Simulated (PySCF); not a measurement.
All values below come from PBE-D3(BJ)/def2-SVPD // PBE0-D3(BJ)/def2-SVP (PySCF). Gas-phase values, no solvent. 

Reference species: NB11H12 (neutral, multiplicity 1).

```yaml
dipole_moment: 4.37 D
HOMO: -7.87 eV
LUMO: -1.63 eV
HOMO–LUMO gap: 6.24 eV
```

After one change: the dipole moment decreases by 0.30 D; the HOMO rises by 0.03 eV; the LUMO falls by 1.17 eV; the HOMO–LUMO gap falls by 1.20 eV.

What was changed between the two runs? The new species is one of these.
A) SB11H11
B) para-Si2B10H12
C) SeB11H11
D) TeB11H11

C, SeB11H11
